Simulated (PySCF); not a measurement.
C$_{3}$H$_{8}$N, charge -1, singlet, geometry from GFN2-xTB (a state made from the parent by changing its charge); CASSCF(6,6)/STO-3G run with PySCF.

Here is a job for PySCF.
```python
from pyscf import gto, scf, mcscf
import numpy

mol = gto.M(
    atom='''
C    -1.057842    0.883506    0.434997
C    -0.058201   -0.087551   -0.355891
C     1.369552    0.344883    0.027329
N    -0.202549   -1.436210   -0.141623
H    -0.865423    1.938270    0.213502
H    -0.948331    0.718758    1.507029
H    -2.086520    0.652103    0.155866
H    -0.203757    0.295872   -1.470235
H     1.532226    1.410437   -0.157154
H     1.538409    0.134569    1.082129
H     2.089734   -0.229599   -0.552031
H    -1.159548   -1.711973   -0.426350
''',
    basis='sto-3g',
    charge=-1,
    spin=0,
    verbose=4,
)

mf = scf.RHF(mol)
mf.kernel()
mc = mcscf.CASSCF(mf, 6, 6)
mc.fix_spin_(ss=0.0)
mc = mc.newton()
mc.kernel()
occ = numpy.linalg.eigvalsh(mc.fcisolver.make_rdm1(mc.ci, mc.ncas, mc.nelecas))[::-1]
ss = mc.fcisolver.spin_square(mc.ci, mc.ncas, mc.nelecas)[0]
print('natural occupations', occ.round(4), ' <S^2>', round(ss, 4))
```

Q: Predict the main parts of the log of this PySCF run.

A: 
```
PySCF version 2.14.0

[INPUT] verbose = 4
[INPUT] num. atoms = 12
[INPUT] num. electrons = 34
[INPUT] charge = -1
[INPUT] spin (= nelec alpha-beta = 2S) = 0
[INPUT] symmetry False subgroup None
[INPUT] Mole.unit = angstrom
[INPUT] Symbol           X                Y                Z      unit          X                Y                Z       unit  Magmom
[...]
nuclear repulsion = 126.467984972799
number of shells = 20
number of NR pGTOs = 84
number of NR cGTOs = 28
basis = sto-3g
ecp = {}

******** <class 'pyscf.scf.hf.RHF'> ********
method = RHF
initial guess = minao
damping factor = 0
level_shift factor = 0
DIIS = <class 'pyscf.scf.diis.CDIIS'>
diis_start_cycle = 1
diis_space = 8
diis_damp = 0
SCF conv_tol = 1e-09
SCF conv_tol_grad = None
SCF max_cycles = 50
direct_scf = True
direct_scf_tol = 1e-13
Set gradient conv threshold to 3.16228e-05
Initial guess from minao.
init E= -170.855974292775
[...]
cycle= 1 E= -170.23092178639  delta_E= 0.625  |g|= 0.563  |ddm|= 4.04
[...]
cycle= 2 E= -170.340978050795  delta_E= -0.11  |g|= 0.117  |ddm|= 0.996
[...]
cycle= 3 E= -170.346300293528  delta_E= -0.00532  |g|= 0.0309  |ddm|= 0.233
[...]
cycle= 4 E= -170.346733886518  delta_E= -0.000434  |g|= 0.00791  |ddm|= 0.0583
[...]
cycle= 5 E= -170.346775735761  delta_E= -4.18e-05  |g|= 0.00189  |ddm|= 0.0216
[...]
cycle= 6 E= -170.346778574403  delta_E= -2.84e-06  |g|= 0.000278  |ddm|= 0.00679
[...]
cycle= 7 E= -170.346778629707  delta_E= -5.53e-08  |g|= 7.14e-05  |ddm|= 0.000879
[...]
cycle= 8 E= -170.346778633615  delta_E= -3.91e-09  |g|= 1.55e-05  |ddm|= 0.000248
[...]
cycle= 9 E= -170.346778633804  delta_E= -1.88e-10  |g|= 1.93e-06  |ddm|= 6.34e-05
[...]
Extra cycle  E= -170.346778633806  delta_E= -2.56e-12  |g|= 7.19e-07  |ddm|= 4.02e-06
converged SCF energy = -170.346778633806

******** <class 'pyscf.mcscf.newton_casscf.CASSCF'> ********
CAS (3e+3e, 6o), ncore = 14, nvir = 8
max_cycle_macro = 50
max_cycle_micro = 10
conv_tol = 1e-07
conv_tol_grad = None
orbital rotation max_stepsize = 0.03
augmented hessian ah_max_cycle = 30
augmented hessian ah_conv_tol = 1e-12
augmented hessian ah_linear dependence = 1e-14
augmented hessian ah_level shift = 1e-08
augmented hessian ah_start_tol = 500
augmented hessian ah_start_cycle = 3
augmented hessian ah_grad_trust_region = 3
kf_trust_region = 3
kf_interval = 5
natorb = False
canonicalization = True
internal_rotation = False
******** <class 'pyscf.fci.addons.SpinPenaltyFCISolver'> ********
max. cycles = 50
conv_tol = 1e-08
[...]
CASCI E = -170.349227937202  dE = -170.34923  S^2 = 0.0000000
[...]
macro 31 (5 JK  1 micro), CASSCF E = -170.401826010427  dE = 1.99e-12  |grad|=0.00384  S^2 = 0.0000000
macro 32 (5 JK  1 micro), CASSCF E = -170.401826010429  dE = -2.046e-12  |grad|=0.00384  S^2 = 0.0000000
macro 33 (5 JK  1 micro), CASSCF E = -170.401826010427  dE = 1.819e-12  |grad|=0.00384  S^2 = 0.0000000
macro 34 (5 JK  1 micro), CASSCF E = -170.401826010429  dE = -1.847e-12  |grad|=0.00384  S^2 = 0.0000000
macro 35 (5 JK  1 micro), CASSCF E = -170.401826010427  dE = 1.563e-12  |grad|=0.00384  S^2 = 0.0000000
macro 36 (5 JK  1 micro), CASSCF E = -170.401826010429  dE = -1.592e-12  |grad|=0.00384  S^2 = 0.0000000
macro 37 (5 JK  1 micro), CASSCF E = -170.401826010428  dE = 1.478e-12  |grad|=0.00384  S^2 = 0.0000000
macro 38 (5 JK  1 micro), CASSCF E = -170.401826010429  dE = -1.421e-12  |grad|=0.00384  S^2 = 0.0000000
macro 39 (5 JK  1 micro), CASSCF E = -170.401826010428  dE = 1.279e-12  |grad|=0.00384  S^2 = 0.0000000
macro 40 (5 JK  1 micro), CASSCF E = -170.401826010429  dE = -1.336e-12  |grad|=0.00384  S^2 = 0.0000000
macro 41 (5 JK  1 micro), CASSCF E = -170.401826010428  dE = 1.222e-12  |grad|=0.00384  S^2 = 0.0000000
macro 42 (5 JK  1 micro), CASSCF E = -170.401826010429  dE = -1.194e-12  |grad|=0.00384  S^2 = 0.0000000
macro 43 (5 JK  1 micro), CASSCF E = -170.401826010428  dE = 9.948e-13  |grad|=0.00384  S^2 = 0.0000000
macro 44 (5 JK  1 micro), CASSCF E = -170.401826010429  dE = -9.663e-13  |grad|=0.00384  S^2 = 0.0000000
macro 45 (5 JK  1 micro), CASSCF E = -170.401826010428  dE = 9.379e-13  |grad|=0.00384  S^2 = 0.0000000
macro 46 (5 JK  1 micro), CASSCF E = -170.401826010429  dE = -8.811e-13  |grad|=0.00384  S^2 = 0.0000000
macro 47 (5 JK  1 micro), CASSCF E = -170.401826010428  dE = 8.811e-13  |grad|=0.00384  S^2 = 0.0000000
macro 48 (5 JK  1 micro), CASSCF E = -170.401826010429  dE = -7.958e-13  |grad|=0.00384  S^2 = 0.0000000
macro 49 (5 JK  1 micro), CASSCF E = -170.401826010428  dE = 8.242e-13  |grad|=0.00384  S^2 = 0.0000000
macro 50 (5 JK  1 micro), CASSCF E = -170.401826010429  dE = -7.39e-13  |grad|=0.00384  S^2 = 0.0000000
newton CASSCF not converged, 50 macro (101 KF 199 Hx) steps
CASSCF canonicalization
Density matrix diagonal elements [1.9807196  1.97812419 1.9721276  0.02618961 0.0235138  0.01932521]
CASSCF energy = -170.401826010429
CASCI E = -170.401826010429  E(CI) = -8.09708539101820  S^2 = 0.0000000
natural occupations [1.9829 1.977  1.9711 0.0276 0.0222 0.0192]  <S^2> 0.0
```

Convergence was not reached.
